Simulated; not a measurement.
A set of 12 reactions (hydrogenolysis), with CCSD(T)/CBS values in kJ/mol:

| reaction | ΔE |
| --- | --- |
| `[F][SnH2][CH2]Cl` + H₂ → `[CH3][SnH2][F]` + HCl | -99.5 |
| `C#CCOC(=O)C=C` + H₂ → `C=CC(=O)OC` + `C#C` | -49.1 |
| `F[Si](Cl)(Cl)S[SiH2]Cl` + H₂ → `F[SiH](Cl)S[SiH2]Cl` + HCl | 78.3 |
| `O[SiH2][SnH2][SiH3]` + H₂ → `[SiH3][SnH2][SiH3]` + H₂O | 52.8 |
| `[SiH3]CBS` + H₂ → `BS` + `C[SiH3]` | -3.7 |
| `[SiH3][SiH2][SiH2][SiH2][GeH3]` + H₂ → `[SiH3][SiH2][SiH2][GeH3]` + SiH₄ | -9.2 |
| `[OH][In]([OH])[SH]` + H₂ → `[OH][InH][SH]` + H₂O | 3.5 |
| `[CH3][AlH][SnH3]` + H₂ → `[CH3][AlH2]` + `[SnH4]` | 33.0 |
| `CN([SiH2]O)[SiH2]Cl` + H₂ → `CN([SiH3])[SiH2]Cl` + H₂O | 80.2 |
| `FC1[SiH2]C[SiH2]1` + H₂ → `C1[SiH2]C[SiH2]1` + H–F | -151.0 |
| `C[Si](N)(N)S` + H₂ → `N[SiH](N)S` + CH₄ | -19.6 |
| `N[SiH2][SiH](F)Br` + H₂ → `N[SiH2][SiH2]F` + HBr | 89.3 |

Calculated with an electronic-structure code (gas phase, PBE0-D4/def2-TZVP geometries, no zero-point term in ΔE). CCSD(T)/CBS is the MP2 limit (def2-TZVPP, def2-QZVPP) plus CCSD(T) − MP2 in def2-TZVPP, frozen cores. This one scheme is used for every species. DFT in def2-TZVPP. B3LYP here is the variant with VWN-RPA as its local correlation; programs differ in this. def2 core potentials past Kr. For Br, Ge, In, Sn outer-core shells are correlated without core-valence functions, which leaves a few kJ/mol of doubt a bond. Scalar relativity is left out up to krypton. Each species was taken in one conformer, which may not be the lowest.

(1) Give the mean, mean absolute and largest difference (level minus CCSD(T)/CBS, kJ/mol) for: PBE0-D4, ωB97X-V, ωB97M-V, B2PLYP, PBE, r2SCAN, PBE0, B3LYP, SCS-MP2/def2-TZVPP, CCSD/def2-TZVPP, CCSD(T)/def2-TZVPP, MP2/def2-QZVPP, HF/CBS(def2), MP2/CBS(def2). (Best estimate.)

The largest T1 diagnostic in the set is 0.016, for `[OH][In]([OH])[SH]` (customary mark 0.02).

CCSD(T)/CBS is a level of theory with its own doubt, and the functionals carry their triple-zeta basis error, so these figures describe this set and don't rank the functionals.

Answers

(1) Computed: 
```csv
level,mean,mean absolute,largest
PBE0-D4,0.0,3.9,-10.8
ωB97X-V,-1.3,4.4,14.2
ωB97M-V,-0.5,3.9,-11.6
B2PLYP,-4.2,5.9,-12.6
PBE,-0.8,5.7,18.2
r2SCAN,2.9,3.7,14.3
PBE0,-4.9,6.1,-12.7
B3LYP,-8.0,10.5,-17.9
SCS-MP2/def2-TZVPP,-2.6,4.1,-11.3
CCSD/def2-TZVPP,-7.6,7.6,-12.9
CCSD(T)/def2-TZVPP,-3.2,3.5,-8.6
MP2/def2-QZVPP,3.8,5.3,8.9
HF/CBS(def2),-20.0,20.0,-40.1
MP2/CBS(def2),5.2,6.8,11.4
```

Wall-clock times of runs on species here (2 to 17 atoms): PBE0-D4/def2-TZVPP single point (34 runs), 0.05 to 9 s each on 2 to 8 threads, plus one NVIDIA H100 GPU for 5 of the runs; wB97X-V/def2-TZVPP single point (34 runs), 0.15 to 13 s each on 2 to 8 threads, plus one NVIDIA H100 GPU for 5 of the runs; CCSD(T)/def2-TZVPP single point (34 runs), 0.1 s to 7.6 min each on 2 to 8 threads, plus one NVIDIA H100 GPU for 6 of the runs; PBE0-D4/def2-TZVP vibrational analysis (25 runs), 0.15 s to 4.3 min each on 2 to 8 threads. They ran on various AMD EPYC, Arm Neoverse and Intel Xeon processors (where recorded). Some hosts and some GPUs were shared, so the times are rough. The program was a development build.
